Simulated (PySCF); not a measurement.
Symmetry of computed structures. The calculation used PBE0/pcSseg-1 in PySCF (dipole) on a GFN2-xTB geometry, gas phase. The symmetry is that of the one conformer found, every atom within 0.08 Å of its image; none is proved a minimum here.

(1) `[CH3:1][O:2][C:3](=[O:4])[CH2:5][CH2:6][C:7](=[O:8])[C:9]([F:10])([F:11])[F:12]` with C1–O2–C3–O4 -1°, O2–C3–C5–C6 -176°, C3–C5–C6–C7 64°, C5–C6–C7–O8 15°: symmetry, top, dipole?

(2) What symmetry has `[CH3:1][CH2:2][Si@H:3]([Cl:4])[SiH2:5][SiH2:6][NH:7][CH3:8]` with C1–C2–Si3–Cl4 -179°, C2–Si3–Si5–Si6 140°, Si3–Si5–Si6–N7 152°, Si5–Si6–N7–C8 -58°?

(3) `[CH2:1]=[C:2]([CH3:3])[SiH2:4][C@H:5]([F:6])[CH:7]([Cl:8])[Cl:9]` with C1–C2–Si4–C5 105°, C2–Si4–C5–F6 73°, Si4–C5–C7–Cl8 -172°: symmetry, top, dipole?

## Answers

(1) C1; near-prolate asymmetric top; symmetry number 1; this conformer is chiral (no improper operation); dipole 3.89 D.

(2) C1; asymmetric top; symmetry number 1; this conformer is chiral (no improper operation); dipole 2.72 D; A, B, C = 1514, 438.3, 364.2 MHz.

(3) C1; asymmetric top; symmetry number 1; this conformer is chiral (no improper operation); dipole 2.13 D; A, B, C = 1363, 672.0, 564.0 MHz.

Run times: 3 timed runs behind this (PBE0/pcSseg-1 NMR shielding; inputs of 18 to 22 atoms) took 44 to 82 s of wall time each, on one thread of Arm Neoverse V1 or Arm Neoverse V2 (where recorded). Some hosts were shared with other jobs.
